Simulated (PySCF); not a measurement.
## Steps of a relaxation of [Au(MeOH)2]+

[Au(MeOH)2]+ (singlet). PySCF 2.14.0, RKS PBE0, Au def2-SVP with ECP60, O def2-SVP, H def2-SVP, C def2-SVP; non-relativistic Hamiltonian with scalar-relativistic core potentials where named; density fitting; no spin-orbit coupling. Origin of the start: template. Columns: position (Å) and force (eV/Å). Energies are counted from the last step; some of the 33 steps are shown. Forces carry noise of the integration grid, about 0.01 to 0.03 eV/Å.

Run from Python with OMP_NUM_THREADS=2. Where DIIS fails, smearing, a level shift and second-order steps follow.
It took 2.5 min on 2 threads of Arm Neoverse V2, on a shared host, from the converged density of the start.

```xyz
13
step 0  E = 0.169 eV
Au   -0.0665    0.0000    0.0000    -0.16    0.00    0.00
O    -0.0665    0.0000    1.9800    -0.07   -0.16    1.16
H    -0.4665   -0.6928    2.5300    -0.03   -0.01   -0.44
C     0.5085    0.9959    2.8300     0.12    0.18    0.30
H     1.2704    0.5356    3.4590     0.29   -0.12    0.14
H     0.9621    1.7816    2.2258     0.02    0.04   -0.23
H    -0.2711    1.4256    3.4590    -0.25    0.19    0.14
O    -0.0665    0.0000   -1.9800    -0.07    0.16   -1.16
H    -0.4665    0.6928   -2.5300    -0.03    0.01    0.44
C     0.5085   -0.9959   -2.8300     0.12   -0.18   -0.30
H     1.2704   -0.5356   -3.4590     0.29    0.12   -0.14
H     0.9621   -1.7816   -2.2258     0.02   -0.04    0.23
H    -0.2711   -1.4256   -3.4590    -0.25   -0.19   -0.14
```

```xyz
13
step 11  E = 0.036 eV
Au   -0.1102    0.0000    0.0000    -0.02    0.00    0.00
O    -0.1002    0.0442    2.0482    -0.08   -0.11    0.02
H    -0.7054   -0.5464    2.5202     0.09    0.10   -0.02
C     0.5625    0.9805    2.9196     0.04    0.04    0.04
H     1.1777    0.4258    3.6448    -0.05    0.05   -0.04
H     1.2075    1.6071    2.2901    -0.05   -0.05    0.08
H    -0.1832    1.6076    3.4326     0.06   -0.04   -0.05
O    -0.1002   -0.0442   -2.0482    -0.08    0.11   -0.02
H    -0.7054    0.5464   -2.5202     0.09   -0.10    0.02
C     0.5625   -0.9805   -2.9196     0.04   -0.04   -0.04
H     1.1777   -0.4258   -3.6448    -0.05   -0.05    0.04
H     1.2075   -1.6071   -2.2901    -0.05    0.05   -0.08
H    -0.1832   -1.6076   -3.4326     0.06    0.04    0.05
```

```xyz
13
step 21  E = 0.012 eV
Au   -0.0106    0.0000    0.0000     0.02    0.00    0.00
O     0.0295   -0.0843    2.0541    -0.05    0.02    0.06
H    -0.7242   -0.5349    2.4627     0.08    0.00   -0.01
C     0.5464    0.9507    2.9214    -0.07    0.07    0.02
H     0.8885    0.4825    3.8574    -0.04    0.03   -0.08
H     1.4019    1.4078    2.4066    -0.09   -0.04    0.06
H    -0.2330    1.7072    3.1217     0.16   -0.10   -0.04
O     0.0295    0.0843   -2.0541    -0.05   -0.02   -0.06
H    -0.7242    0.5349   -2.4627     0.08    0.00    0.01
C     0.5464   -0.9507   -2.9214    -0.07   -0.07   -0.02
H     0.8885   -0.4825   -3.8574    -0.04   -0.03    0.08
H     1.4019   -1.4078   -2.4066    -0.09    0.04   -0.06
H    -0.2330   -1.7072   -3.1217     0.16    0.10    0.04
```

Problem. Where does the relaxation end?

Solution. It converges at step 32 in C2:
```xyz
13
step 32  E = 0
Au    0.0136    0.0000    0.0000
O     0.0533   -0.1091    2.0529
H    -0.6793   -0.5910    2.4614
C     0.5310    0.9453    2.9143
H     0.7135    0.5217    3.9106
H     1.4767    1.3030    2.4932
H    -0.1982    1.7659    2.9657
O     0.0533    0.1091   -2.0529
H    -0.6793    0.5910   -2.4614
C     0.5310   -0.9453   -2.9143
H     0.7135   -0.5217   -3.9106
H     1.4767   -1.3030   -2.4932
H    -0.1982   -1.7659   -2.9657
```

Problem. How did the contacts change?

Solution. 
```json
{"contact": "Au1–O2 (MeOH)", "start (Å)": "1.980", "end (Å)": "2.056"}
{"contact": "Au1–O8 (MeOH)", "start (Å)": "1.980", "end (Å)": "2.056"}
```
